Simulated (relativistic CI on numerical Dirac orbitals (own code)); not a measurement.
# Ac⁷²⁺: computed level list

Calculated at this level of theory: Dirac-Coulomb-Breit CI, orbitals from a KLI potential per configuration, model QED, unscaled Slater integrals (own radial code, finite nucleus).

CI space (outside the closed core [Ne]): 3s2.3p5, 3s2.3p4.3d, 3s.3p6, 3s.3p5.3d, 3s.3p4.3d2, 3p6.3d, 3s2.3p3.3d.4p, 3s2.3p4.4s, 3s.3p4.3d.4s, 3p6.4s, 3s2.3p4.4p, 3p6.4p, 3s2.3p3.3d2, 3s2.3p2.3d3, 3s.3p3.3d3, 3s2.3p2.3d2.4s, 3s2.3p2.3d2.4p. Double excitations out of closed p, d and f shells are left out; levels of such configurations are missing from the list, as are those of other unlisted configurations, and high levels can miss mixing partners.

The lowest level is 3s2.3p5 2P°_3/2, with 99 % of that term; Hund's rules for 3s2.3p5 give 2P° with J = 3/2, in agreement.

| No. | Configuration | Term | J | E (Ry) | % | Landé g | Lifetime (s) | jj configuration (%) |
| --- | --- | --- | --- | --- | --- | --- | --- | --- |
| 1 | 3s2.3p5 | 2P° | 3/2 | 0.0000 | 99 | 1.313 |  | 3p3/2^3 (99) |
| 2 | 3s2.3p4.3d | 2D | 3/2 | 22.0365 | 34 | 1.162 | 2.14e-10 | 3p3/2^2 3d3/2 (100) |
| 3 | 3s2.3p4.3d | 4D | 5/2 | 22.6832 | 34 | 1.145 | 8.91e-11 | 3p3/2^2 3d3/2 (99) |
| 4 | 3s2.3p4.3d | 4P | 1/2 | 22.7499 | 52 | 1.770 | 2.63e-11 | 3p3/2^2 3d3/2 (99) |
| 5 | 3s2.3p4.3d | 2F | 7/2 | 22.8734 | 37 | 1.090 | 1.18e-02 | 3p3/2^2 3d3/2 (100) |
| 6 | 3s2.3p4.3d | 2D | 3/2 | 24.7786 | 64 | 0.823 | 1.71e-10 | 3p3/2^2 3d3/2 (99) |
| 7 | 3s2.3p4.3d | 2F | 7/2 | 35.8529 | 49 | 1.238 | 2.97e-08 | 3p3/2^2 3d5/2 (100) |
| 8 | 3s2.3p4.3d | 4F | 9/2 | 36.0096 | 67 | 1.242 | 3.08e-08 | 3p3/2^2 3d5/2 (100) |
| 9 | 3s2.3p4.3d | 2P | 1/2 | 36.8480 | 62 | 1.096 | 3.45e-12 | 3p3/2^2 3d5/2 (99) |
| 10 | 3s2.3p4.3d | 2D | 5/2 | 38.7700 | 56 | 1.197 | 1.41e-09 | 3p3/2^2 3d5/2 (100) |
| 11 | 3s2.3p4.3d | 2P | 3/2 | 39.4028 | 43 | 1.195 | 7.90e-13 | 3p3/2^2 3d5/2 (99) |
| 12 | 3s2.3p4.3d | 2D | 5/2 | 39.7839 | 61 | 1.187 | 5.66e-13 | 3p3/2^2 3d5/2 (98) |
| 13 | 3s2.3p3.3d2 | 4F° | 3/2 | 45.5123 | 28 | 0.884 | 3.42e-11 | 3p3/2 3d3/2^2 (99) |
| 14 | 3s2.3p3.3d2 | 2F° | 5/2 | 46.1441 | 24 | 0.970 | 2.45e-11 | 3p3/2 3d3/2^2 (99) |
| 15 | 3s2.3p3.3d2 | 4D° | 1/2 | 46.1946 | 48 | 0.208 | 1.43e-11 | 3p3/2 3d3/2^2 (99) |
| 16 | 3s2.3p3.3d2 | 2G° | 7/2 | 46.2372 | 26 | 1.021 | 5.38e-11 | 3p3/2 3d3/2^2 (99) |
| 17 | 3s2.3p3.3d2 | 2P° | 3/2 | 48.6332 | 22 | 1.342 | 2.65e-11 | 3p3/2 3d3/2^2 (98) |
| 18 | 3s2.3p3.3d2 | 4G° | 9/2 | 59.0300 | 33 | 1.163 | 5.32e-11 | 3p3/2 3d3/2 3d5/2 (100) |
| 19 | 3s2.3p3.3d2 | 2F° | 7/2 | 59.4940 | 22 | 1.195 | 9.03e-12 | 3p3/2 3d3/2 3d5/2 (100) |
| 20 | 3s2.3p3.3d2 | 4D° | 3/2 | 60.5286 | 34 | 1.088 | 1.80e-12 | 3p3/2 3d3/2 3d5/2 (99) |
| 21 | 3s2.3p3.3d2 | 4P° | 1/2 | 60.5627 | 42 | 1.628 | 2.01e-12 | 3p3/2 3d3/2 3d5/2 (99) |
| 22 | 3s2.3p3.3d2 | 2F° | 5/2 | 60.5858 | 25 | 1.116 | 1.72e-12 | 3p3/2 3d3/2 3d5/2 (99) |
| 23 | 3s2.3p3.3d2 | 4D° | 5/2 | 60.6394 | 27 | 1.370 | 8.05e-12 | 3p3/2 3d3/2 3d5/2 (99) |
| 24 | 3s2.3p3.3d2 | 2H° | 11/2 | 60.6973 | 41 | 1.129 | 1.28e-10 | 3p3/2 3d3/2 3d5/2 (99) |
| 25 | 3s2.3p3.3d2 | 2F° | 7/2 | 61.1584 | 30 | 1.097 | 2.19e-12 | 3p3/2 3d3/2 3d5/2 (99) |
| 26 | 3s2.3p3.3d2 | 2G° | 7/2 | 62.3002 | 23 | 1.108 | 7.04e-13 | 3p3/2 3d3/2 3d5/2 (98) |
| 27 | 3s2.3p3.3d2 | 2D° | 5/2 | 62.3338 | 26 | 1.176 | 7.40e-13 | 3p3/2 3d3/2 3d5/2 (98) |
| 28 | 3s2.3p3.3d2 | 2P° | 3/2 | 62.6743 | 24 | 1.282 | 7.04e-13 | 3p3/2 3d3/2 3d5/2 (98) |
| 29 | 3s2.3p3.3d2 | 2G° | 9/2 | 62.9177 | 39 | 1.068 | 6.17e-13 | 3p3/2 3d3/2 3d5/2 (100) |
| 30 | 3s2.3p5 | 2P° | 1/2 | 63.3414 | 99 | 0.637 | 7.89e-11 | 3p1/2 3p3/2^4 (99) |

Energies count from the lowest computed level; ° marks odd parity; lifetimes are radiative, by E1, M1, E2, M2, E3 decay to levels of this space only. Filled j subshells are mostly left out of the jj labels.

The mean weight of the leading LS term, summed over parents, in these 30 levels is 42 %, and that of the leading jj configuration (from the same eigenvectors) 99 %, so jj coupling describes them better and the LS labels are nominal.

At this charge energies of transitions that change n are usually good to better than 1 %, and those within a shell (Δn = 0) to a few per cent.

LS names give the leading component of a level, which can be under half, so a name can repeat, a term be missing and a line seem to break the LS rules.

Run time: the run behind this needed 2.3 s of wall time on one thread of Arm Neoverse N1. The host was shared, so the time is rough.
